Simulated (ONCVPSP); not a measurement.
**Rn: ONCV pseudisation with PBEsol, scalar-relativistic reference atom.**

Rn, optimised norm-conserving Vanderbilt (ONCV), made with ONCVPSP 4.0.1 (PBEsol, scalar-relativistic). Core [Xe] 4f14 5d10, reference 6s2 6p6. Waves: 6s: rc 1.45 bohr, ncon 3, nbas 7, qcut 4.7 1/bohr, 3 projectors, debl 1 Ha; 6p: rc 1.85 bohr, ncon 4, nbas 8, qcut 5.4 1/bohr, 1 projector. Local part: polynomial inside 1.35 bohr (lpopt 5, dvloc0 2 Ha). Core correction: none.

All-electron outer shells of the reference configuration (PBEsol, scalar-relativistic, ld1.x):

```tsv
shell	level (eV)	outermost node (bohr)	outermost maximum (bohr)
5p	-127.73	0.45	0.81
5d	-46.24	0.48	0.94
6s	-21.94	0.90	1.64
6p	-7.74	1.04	2.06
```

**Question.** Is a potential produced?

**Answer.** No. ONCVPSP 4.0.1 stopped with "ERROR pspot: first pseudo wave function has node, program will stop": the optimised pseudo-wave of the first projector has a node, so the radial equation cannot be inverted for a potential. It happened in the s channel.

Run time: the ONCVPSP run behind this lasted 0.26 s of wall time on one thread (processor not recorded).
